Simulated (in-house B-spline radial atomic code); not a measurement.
How numerical settings move a run on the copernicium ion Cn⁺, [Rn] 5f14 6d10 7s1. Computed with a B-spline radial code for spherical atoms: Dirac-Kohn-Sham LDA VWN5, spherical fractional occupations, Fermi nucleus of rms radius 6.07159 fm.

Command:
```bash
python run_scf.py task.json out
```
Settings of the sound reference run:
```
Z                112
electrons        111
configuration    [Rn] 5f14 6d10 7s1
hamiltonian      dirac
method           lda,vwn
spin_polarised   False
nucleus          fermi
rms_radius       6.071586
mass_number      285
atomic_mass      285.1772
speed_of_light   137.036
knot_spacing     0.22
spline_order     8
gauss_points     12
box_radius       35.29
max_iterations   70
damping          0.5
damped_steps     3
diis_vectors     10
tolerance        1e-08
start            Thomas-Fermi
```

Cost of the run: 2.7 s on 1 thread of Arm Neoverse N1, with other jobs on the host.

It converges in 10 iterations to -47332.730554 hartree, with 6d5/2 at -16.252 eV. The other runs change the listed settings, some to values that make no sense; their results aren't properties of the atom or ion. Radii are in bohr (the nuclear one in fm), a minus after a letter asks for a j subshell, and «unchanged» means within 1e-8 hartree. The run stops when the residual is below 10 × tolerance × max(1, Z/10), or a noise floor if that is larger, and the energy moves by less than 1e-8 × √|E| hartree; so very loose and very tight tolerances often act alike.

| changed settings | outcome |
| --- | --- |
| box_radius = 17.64 | converged in 10 iterations, energy unchanged, 6d5/2 level -3.9e-07 eV |
| box_radius = 7.06 | converged in 10 iterations, energy +5.27e-04 hartree from the reference, 6d5/2 level +2.4e-02 eV (the program warns: 6d5/2 reaches the box edge; 6d3/2 reaches the box edge) |
| knot_spacing = 0.55 | converged in 10 iterations, energy +1.51e+01 hartree from the reference, 6d5/2 level -3.4e-01 eV (the program warns: 6s1/2 reaches the box edge) |
| first_knot = 0.0268 | converged in 10 iterations, energy +9.59e+02 hartree from the reference, 6d5/2 level -2.8e-01 eV |
| knot_spacing = 0.15 | converged in 10 iterations, energy -1.46e-06 hartree from the reference, 6d5/2 level -3.5e-07 eV |
| knot_spacing = 0.1 | converged in 10 iterations, energy +8.62e-07 hartree from the reference, 6d5/2 level -5.6e-07 eV |
| method = hf, spin_polarised = True | stopped with error: spin polarisation is not served with the Dirac Hamiltonian |
| knot_spacing = 0.75 | converged in 10 iterations, energy +3.43e+02 hartree from the reference, 6d5/2 level -6.4e+00 eV (the program warns: 6d5/2 reaches the box edge; 4s1/2 reaches the box edge) |
| box_radius = 5.29 | converged in 10 iterations, energy +1.75e-02 hartree from the reference, 6d5/2 level +4.4e-01 eV (the program warns: 6d5/2 reaches the box edge; 6p3/2 reaches the box edge) |
| knot_spacing = 0.4 | converged in 10 iterations, energy +1.09e-01 hartree from the reference, 6d5/2 level -2.3e-03 eV |
| box_radius = 3.53 | converged in 10 iterations, energy +5.57e-01 hartree from the reference, 6d5/2 level +6.0e+00 eV (the program warns: 6d5/2 reaches the box edge; 6s1/2 reaches the box edge) |
| first_knot = 8.93e-05 | converged in 10 iterations, energy -2.44e-04 hartree from the reference |
| electrons = 112, configuration = [Rn] 5f14 6d10 7s1 8p-1, max_iterations = 75 | converged in 10 iterations to -47332.8065 hartree, a different physical problem (warning: 8p1/2 reaches the box edge) |
| first_knot = 0.000893 | converged in 10 iterations, energy -1.74e+01 hartree from the reference, 6d5/2 level +4.0e-03 eV |
| max_iterations = 100, damping = 0, damped_steps = 1, start = bare nucleus | converged in 13 iterations, energy unchanged, 6d5/2 level +1.0e-04 eV |
| box_radius = 70.58, max_iterations = 50, damping = 0.8 | converged in 11 iterations, energy unchanged, 6d5/2 level +4.0e-05 eV |
| box_radius = 2.12 | converged in 9 iterations, energy +1.26e+01 hartree from the reference, 6d5/2 level +5.5e+01 eV (the program warns: 6d5/2 has a positive eigenvalue: unbound, held by the box; 6d3/2 has a positive eigenvalue: unbound, held by the box) |
| first_knot = 0.00893 | converged in 10 iterations, energy +1.17e+02 hartree from the reference, 6d5/2 level -3.3e-02 eV |
| first_knot = 8.93e-07 | converged in 10 iterations, energy +1.55e-05 hartree from the reference, 6d5/2 level -4.0e-07 eV |
| first_knot = 8.93e-06 | converged in 10 iterations, energy +1.02e-05 hartree from the reference, 6d5/2 level -8.3e-07 eV |
| knot_spacing = 0.3 | converged in 10 iterations, energy +5.76e-04 hartree from the reference, 6d5/2 level -1.7e-05 eV |

Task: What happens with knot_spacing = 1.4?

Result: Converged in 8 iterations, energy +2.56e+03 hartree from the reference, 6d5/2 level -3.1e+01 eV (the program warns: 6d5/2 reaches the box edge; 3s1/2 reaches the box edge).

Task: What happens with knot_spacing = 2?

Result: Converged in 9 iterations, energy +1.28e+04 hartree from the reference, 6d5/2 level -3.5e+01 eV (the program warns: 6d5/2 reaches the box edge; 1s1/2 reaches the box edge).

Task: What happens with box_radius = 10.59?

Result: Converged in 10 iterations, energy +3.68e-07 hartree from the reference, 6d5/2 level +3.5e-05 eV (the program warns: 6d5/2 reaches the box edge; 7s1/2 reaches the box edge).

Task: What happens with box_radius = 141.16?

Result: Converged in 10 iterations, energy unchanged, 6d5/2 level -4.9e-07 eV.
